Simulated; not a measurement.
Stepwise reaction of `COB(F)F` with hydrogen, as a gas-phase model of exchange steps in deposition or etching. ΔE in kJ/mol; ΔG adds harmonic PBE0-D4 terms to CCSD(T)/CBS, at 1 bar.

Calculated with an electronic-structure code (gas phase, PBE0-D4/def2-TZVP geometries, no zero-point term in ΔE). CBS: MP2 limit from def2 TZ/QZ plus the TZ coupled-cluster correction, frozen cores. This one scheme is used for every species. DFT in def2-TZVPP. B3LYP here is the variant with VWN-RPA as its local correlation; programs differ in this. One conformer a species, not always the lowest.

```json
{"step": "1", "reaction": "`COB(F)F` + H₂ → `COBF` + H–F", "PBE-D4": "114.3", "B3LYP-D4": "120.1", "ωB97M-V": "120.2", "CCSD(T)/CBS": "113.5", "ΔG(500 K)": "116.7"}
```

(1) Give the row of step 2, `COBF` + H₂ → `BOC` + H–F. (An estimate is asked.)

(2) By hand: ΔE of the 2 steps together at CCSD(T)/CBS.

Results:

(1) The calculation gave: 
```
step                   reaction  PBE-D4  B3LYP-D4  ωB97M-V  CCSD(T)/CBS  ΔG(500 K)
   2  `COBF` + H₂ → `BOC` + H–F   129.8     133.3    133.2        125.6      126.8
```

(2) (113.5) + (125.6) = 239.1 kJ/mol, or 119.5 kJ/mol a step.

In ΔE each step is higher than the one before. All are uphill at CCSD(T)/CBS. ΔG lies between 116.7 and 126.8 kJ/mol a step. PBE-D4 differs from CCSD(T)/CBS by 0.8 to 4.2 kJ/mol a step. Isolated molecules leave out the surface, adducts and barriers. Largest T1 diagnostic: 0.014.

Wall-clock times of runs on species here (2 to 8 atoms): PBE-D4/def2-TZVPP single point (5 runs), 0.1 to 2.5 s each; B3LYP-D4/def2-TZVPP single point (5 runs), 0.1 to 3.4 s each; PBE0-D4/def2-TZVP relaxation (5 runs), 0.15 to 45 s each; PBE0-D4/def2-TZVP vibrational analysis (5 runs), 0.15 s to 1.9 min each. They ran on 2 to 4 threads of Arm Neoverse V1 (where recorded). Some hosts were shared, so the times are rough. The program was a development build.
